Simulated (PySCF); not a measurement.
# Ra(CO3) at several levels of theory

Computed with PySCF 2.14.0 (density fitting, no spin-orbit coupling) at the geometry relaxed with PBE0:

```xyz
5
Ra(CO3) (singlet)
Ra    0.0000    0.0000   -0.3132
O     1.1140    0.0000    1.8049
O    -1.1140    0.0000    1.8049
C     0.0000    0.0000    2.5595
O     0.0000    0.0000    3.7672
```

| level | basis | state | HOMO (eV) | gap (eV) | charge on Ra1 (e) | dipole about the centre of mass (D) | largest force component (eV/Å) |
| --- | --- | --- | --- | --- | --- | --- | --- |
| PBE0 | Ra CRENBL with ECP78, O def2-SVP, C def2-SVP | singlet | -5.17 | 2.99 | 1.14 | 14.72 | 0.01 |
| CAM-B3LYP | the same | singlet | -6.46 | 4.78 | 1.15 | 15.11 | 0.25 |
| PBE0 | Ra CRENBL with ECP78, O def2-TZVP, C def2-TZVP | singlet | -5.39 | 3.19 | 1.35 | 15.19 | 0.36 |

Charges are Mulliken's, which hang on the basis. The relaxation used the grid (50, 194), these runs (75, 302) or, all-electron (x2c bases, spin-free X2C Hamiltonian), (99, 590).

Question: What does TPSS with Ra CRENBL with ECP78, O def2-SVP, C def2-SVP give here?

Answer: state singlet, HOMO (eV) -3.74, gap (eV) 1.24, charge on Ra1 (e) 1.05, dipole about the centre of mass (D) 13.75, largest force component (eV/Å) 1.12. Time: 5.1 s on 2 threads of Arm Neoverse V1, with other jobs on the host, from an already converged density.

In the first row's basis the gap widens with exact exchange: 1.2 eV for TPSS (none); 3.0 eV for PBE0 (a fixed share); 4.8 eV for CAM-B3LYP (rising or full at long range).
